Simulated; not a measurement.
Results of a calculation; reference values are marked as such.
Os4+, configuration [Kr] 4d10 4f14 5s2 5p5.5 5d4 5f0.5 (fractional occupations, a model configuration). Code: a radial shooting solver on a logarithmic mesh with Libxc functionals. Model: scalar-relativistic Kohn-Sham, PBEsol, spin-polarised, spherical densities, point nucleus; open shells are filled with parallel spins first (spin-orbit coupling, left out, can overturn this in heavy ions).

Local quantities along the radius. ELF = 1/(1 + alpha^2) is the electron localisation function; alpha = (tau - tau_W)/tau_unif compares the Pauli kinetic energy density with that of the uniform gas (summed over spins); s = |grad rho|/(2 (3 pi^2)^(1/3) rho^(4/3)) is the reduced gradient. tau is taken from the large components.

r (bohr)	ELF	alpha	s
0.001925	0.999	0.02845	0.6776
0.002609	0.999	0.03377	0.6247
0.003536	0.998	0.04273	0.5961
0.004793	0.997	0.05869	0.5900
0.006548	0.992	0.09059	0.6069
0.008874	0.976	0.1576	0.6461
0.01203	0.909	0.3156	0.7002
0.0163	0.677	0.6908	0.7275
0.02227	0.373	1.297	0.6085
0.03018	0.376	1.287	0.3605
0.0409	0.630	0.7656	0.2841
0.05543	0.741	0.5919	0.3862
0.07512	0.535	0.9314	0.4834
0.1026	0.353	1.355	0.3034
0.1391	0.632	0.7626	0.2318
0.1885	0.679	0.6873	0.4372
0.2555	0.289	1.569	0.4294
0.349	0.547	0.9098	0.1609
0.473	0.706	0.6455	0.3714
0.6411	0.445	1.118	0.5834
0.8688	0.379	1.280	0.4923
1.177	0.629	0.7685	0.5888
1.609	0.516	0.9680	1.000
2.18	0.171	2.200	1.701
2.955	0.020	7.017	2.413
4.004	0.005	13.80	3.042
5.471	0.001	30.60	6.753
7.414	0.000	151.4	23.32

On this mesh the ELF has minima near r = 0.026, 0.10, 0.26, 0.75 bohr, which separate the shells, and maxima near 0.055 (0.74), 0.16 (0.72), 0.47 (0.71), 1.2 (0.63).

The calculation behind this took 0.41 s of wall time on one thread of Intel Xeon Platinum 8488C. The host was shared with other jobs, which can slow a run.
